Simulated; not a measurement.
The einsteinium ion Es4+, 95 electrons, occupied as [Rn] 5f7 7s2 (not the ground configuration). Calculated with a radial shooting solver on a logarithmic mesh with Libxc functionals: scalar-relativistic Kohn-Sham, PBE, spin-unpolarised, spherical densities, point nucleus.

Local quantities along the radius. ELF = 1/(1 + alpha^2) is the electron localisation function; alpha = (tau - tau_W)/tau_unif compares the Pauli kinetic energy density with that of the uniform gas. tau is taken from the large components.

r (bohr)	ELF	alpha
0.001485	0.999	0.02539
0.001743	0.999	0.02892
0.002029	0.999	0.03322
0.002362	0.999	0.03879
0.00275	0.998	0.04613
0.003201	0.997	0.05604
0.003726	0.995	0.06969
0.004373	0.992	0.09023
0.005091	0.986	0.1188
0.005926	0.975	0.1615
0.006899	0.951	0.2265
0.008032	0.903	0.3271
0.009426	0.805	0.4916
0.01097	0.657	0.7220
0.01277	0.492	1.016
0.01487	0.373	1.296
0.01731	0.334	1.411
0.02032	0.382	1.271
0.02365	0.498	1.003
0.02753	0.632	0.7631
0.03205	0.723	0.6193
0.03732	0.748	0.5811
0.04379	0.693	0.6658
0.05098	0.556	0.8940
0.05935	0.401	1.221
0.06909	0.351	1.361
0.08043	0.442	1.123
0.09364	0.603	0.8116
0.1099	0.699	0.6565
0.1279	0.661	0.7164
0.1489	0.483	1.034
0.1734	0.324	1.443
0.2018	0.381	1.275
0.2369	0.597	0.8217
0.2757	0.709	0.6411
0.321	0.674	0.6953
0.3737	0.492	1.017
0.435	0.313	1.481
0.5105	0.380	1.276
0.5943	0.578	0.8548
0.6919	0.625	0.7739
0.8055	0.540	0.9238
0.9377	0.446	1.115
1.1	0.444	1.119
1.281	0.501	0.9980
1.491	0.505	0.9907
1.736	0.396	1.235
2.021	0.262	1.680
2.353	0.242	1.769
2.761	0.404	1.216
3.215	0.673	0.6976
3.742	0.857	0.4083
4.357	0.933	0.2684
5.072	0.958	0.2090
5.952	0.962	0.1986
6.929	0.948	0.2336

On this mesh the ELF has minima near r = 0.017, 0.069, 0.17, 0.44, 1.1, 2.4 bohr, which separate the shells, and maxima near 0.037 (0.75), 0.11 (0.70), 0.28 (0.71), 0.69 (0.63), 1.5 (0.50).

The run behind this took 0.26 s on one thread of Arm Neoverse N1. The host was shared with other jobs.
